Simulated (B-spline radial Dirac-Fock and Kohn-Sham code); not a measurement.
Compton profile of Pu³⁸⁺

System: plutonium as Pu³⁸⁺, configuration [Kr] 4d10 4f10.

The run's input, task.json:

```json
{"items": [{
  "Z": 94,
  "q": 38,
  "cfg": [[1, 0, 2], [2, 0, 2], [2, 1, 6], [3, 0, 2], [3, 1, 6], [3, 2, 10], [4, 0, 2], [4, 1, 6], [4, 2, 10], [4, 3, 10]],
  "A": 244,
  "rrms": 5.8948,
  "do": ["scatter"],
  "s": [0.0, 0.08, 0.1, 0.11, 0.13, 0.16, 0.18, 0.21, 0.25, 0.29, 0.34, 0.4, 0.46, 0.54, 0.63, 0.73, 0.86, 1.0, 1.16, 1.36, 1.59, 1.85, 2.16],
  "pz": [0, 0.1, 0.2, 0.3, 0.4, 0.5, 0.6, 0.8, 1.0, 1.2, 1.4, 1.6, 1.8, 2.0, 2.5, 3.0, 4.0, 5.0, 7.0, 10.0, 15.0, 20.0, 30.0, 40.0, 60.0, 100.0],
  "hv_scatter": [8047.8, 10000, 17479.3, 30000, 50000, 100000, 200000, 500000]
}]}
```

Launch: `python xray_run.py task.json out`

The computed values come from a B-spline atomic structure program: the impulse approximation on relativistic Hartree-Fock (Dirac-Fock) wave functions, averaged over the configuration. pz is in atomic units of momentum; subshell profiles are per electron, for a selection of subshells; open shells are spread over both j values by their weights.

```
 pz   J total   J 3p3/2   J 4p3/2   J 4d5/2   J 4f7/2
  4     2.047    0.0360    0.0578    0.0529    0.0416
  5     1.891    0.0351    0.0454    0.0492    0.0410
  7     1.515    0.0318    0.0214    0.0358    0.0373
 10    0.9986    0.0237   0.00685    0.0140    0.0257
 15    0.5272   0.00984   0.00540   0.00283   0.00888
 20    0.3104   0.00321   0.00221   0.00252   0.00253
 30    0.1278   0.00161  0.000421   0.00110  0.000212
 40   0.06197   0.00129  0.000375  0.000298  2.33e-05
 60   0.02051  0.000384  0.000121  2.34e-05    < 1e-6
100  0.004931  2.96e-05  9.20e-06    < 1e-6    < 1e-6
```

Q: What is the peak value J(0), and which subshell contributes most to it?

A: J(0) = 2.316. The 4d5/2 subshell gives the largest part, 14 %.

Mean momentum ⟨p⟩ by subshell (a.u.): 1s1/2 116, 2s1/2 41.2, 2p1/2 53.4, 2p3/2 42.4, 3s1/2 20.4, 3p1/2 24.3, 3p3/2 21.0, 3d3/2 25.2, 3d5/2 24.3, 4s1/2 11.3, 4p1/2 12.7, 4p3/2 11.5, 4d3/2 13.0, 4d5/2 12.6, 4f5/2 14.0, 4f7/2 13.8.
